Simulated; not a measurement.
`[NH2][Ga]([SH])[SH]` + `CNC` → `C[N](C)[Ga]([NH2])[SH]` + H₂S  (ligand exchange at a Ga–S bond)

Calculated with an electronic-structure code (gas phase, PBE0-D4/def2-TZVP geometries, no zero-point term in ΔE). CCSD(T)/CBS is the MP2 limit (def2-TZVPP, def2-QZVPP) plus CCSD(T) − MP2 in def2-TZVPP, frozen cores. This one scheme is used for every species. Functionals use def2-TZVPP. B3LYP here is the variant with VWN-RPA as its local correlation; programs differ in this. For Ga outer-core shells are correlated without core-valence functions, which leaves a few kJ/mol of doubt a bond. Scalar relativity is left out up to krypton. Each species was taken in one conformer, which may not be the lowest.

`[NH2][Ga]([SH])[SH]`:

```xyz
8

N     1.466    0.773   -0.756
Ga    0.015   -0.003   -0.008
S    -1.704   -0.467   -1.301
S     0.083   -0.494    2.136
H     1.467    1.132   -1.695
H     2.237    1.120   -0.214
H    -2.422   -1.022   -0.313
H    -1.143   -1.039    2.150
```

`CNC`:

```xyz
10

C     0.292    0.100    1.168
N     0.590   -0.358   -0.169
C    -0.504   -0.147   -1.089
H     1.166   -0.028    1.810
H    -0.517   -0.505    1.589
H    -0.026    1.156    1.221
H     1.421    0.105   -0.513
H    -1.355   -0.766   -0.789
H    -0.211   -0.456   -2.094
H    -0.857    0.898   -1.135
```

`C[N](C)[Ga]([NH2])[SH]`:

```xyz
15

C     1.132    1.341    0.367
N    -0.109    0.647    0.155
C    -1.267    1.487    0.299
Ga   -0.205   -1.121   -0.248
N     1.299   -2.142   -0.367
S    -2.218   -1.995   -0.462
H     1.985    0.665    0.271
H     1.181    1.787    1.372
H     1.273    2.158   -0.357
H    -1.258    2.319   -0.421
H    -1.326    1.927    1.305
H    -2.186    0.920    0.134
H     1.255   -3.050   -0.798
H     2.193   -1.713   -0.542
H    -1.750   -3.229   -0.710
```

H₂S:

Z-matrix (Å, degrees):
```
S
H 1 1.341
H 1 1.341 2 92.3
```

```
             level  ΔE (kcal/mol)  difference from CCSD(T)/CBS
            PBE-D4           14.4                          1.8
          B3LYP-D4           13.5                          0.9
           ωB97M-V           14.1                          1.5
            B2PLYP           14.1                          1.5
               PBE           15.8                          3.2
            r2SCAN           15.1                          2.5
              PBE0           16.3                          3.7
             B3LYP           15.5                          2.9
     HF/def2-TZVPP           17.1                          4.5
CCSD(T)/def2-TZVPP           12.1                         -0.5
     HF/def2-QZVPP           16.8                          4.2
    MP2/def2-QZVPP           12.2                         -0.4
SCS-MP2/def2-QZVPP           12.5                         -0.1
      HF/CBS(def2)           16.8                          4.2
     MP2/CBS(def2)           12.5                         -0.1
    CCSD/CBS(def2)           13.1                          0.5
       CCSD(T)/CBS           12.6                            0
```

Largest T1 diagnostic among the species: 0.012.

In def2-TZVPP, CCSD(T) changes the Hartree–Fock value by −5.0 kcal/mol (the triples alone add −0.5 kcal/mol) and MP2 changes it by −5.1 kcal/mol. The D4 term adds −2.0 kcal/mol with B3LYP and −1.2 kcal/mol with PBE0; it sums over pairs of atoms, weighted by their polarisabilities, and B3LYP, whose exchange is more repulsive, gets the larger term.

CCSD(T)/CBS has its own doubt, a few kJ/mol and more with outer-core shells, so smaller differences from it don't rank the levels.

Wall-clock times of runs on species here (3 to 15 atoms): PBE-D4/def2-TZVPP single point (4 runs), 0.2 to 8.5 s each on 2 to 4 threads, plus one NVIDIA H100 GPU for one of the runs; B3LYP-D4/def2-TZVPP single point (4 runs), 0.25 to 9.5 s each on 2 to 4 threads, plus one NVIDIA H100 GPU for one of the runs; wB97M-V/def2-TZVPP single point (4 runs), 0.7 to 12 s each on 2 to 4 threads, plus one NVIDIA H100 GPU for one of the runs; CCSD(T)/def2-QZVPP single point, 8 s on 2 threads; PBE0-D4/def2-TZVP relaxation (4 runs), 0.6 to 39 s each on 2 to 4 threads, plus one NVIDIA H100 GPU for one of the runs; PBE0-D4/def2-TZVP vibrational analysis (3 runs), 2.9 to 82 s each on 2 to 4 threads. The processor was AMD EPYC 7R13 (where recorded). Some hosts and some GPUs were shared, so the times are rough. The program was a development build.
